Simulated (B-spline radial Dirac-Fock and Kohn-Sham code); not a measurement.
**Electron momentum distribution of Np⁷⁹⁺: Compton profiles**

System: the Np⁷⁹⁺ ion in the configuration [Ne] 3s2 3p2.

Calculated with an atomic code on a B-spline grid, using the impulse approximation on relativistic Hartree-Fock (Dirac-Fock) wave functions, averaged over the configuration. pz is in atomic units of momentum; subshell profiles are per electron, for a selection of subshells; open shells are spread over both j values by their weights.

```csv
pz,J total,J 1s1/2,J 2s1/2,J 3s1/2,J 3p3/2
4,0.2947,0.00727,0.0247,0.0417,0.0328
5,0.2830,0.00725,0.0240,0.0370,0.0322
7,0.2557,0.00720,0.0225,0.0270,0.0300
10,0.2124,0.00711,0.0196,0.0145,0.0239
15,0.1549,0.00688,0.0140,0.00551,0.0115
20,0.1191,0.00658,0.00897,0.00470,0.00413
30,0.07323,0.00583,0.00285,0.00290,0.00183
40,0.04335,0.00497,0.000954,0.000818,0.00153
60,0.01704,0.00334,0.000633,0.000158,0.000462
100,0.004540,0.00135,0.000350,0.000101,3.48e-05
```

Q: What is the peak value J(0), and which subshell contributes most to it?

A: J(0) = 0.3178. The 3s1/2 subshell gives the largest part, 33 %.

Mean momentum ⟨p⟩ by subshell (a.u.): 1s1/2 114, 2s1/2 41.0, 2p1/2 52.9, 2p3/2 42.5, 3s1/2 22.2, 3p1/2 26.2, 3p3/2 23.2.
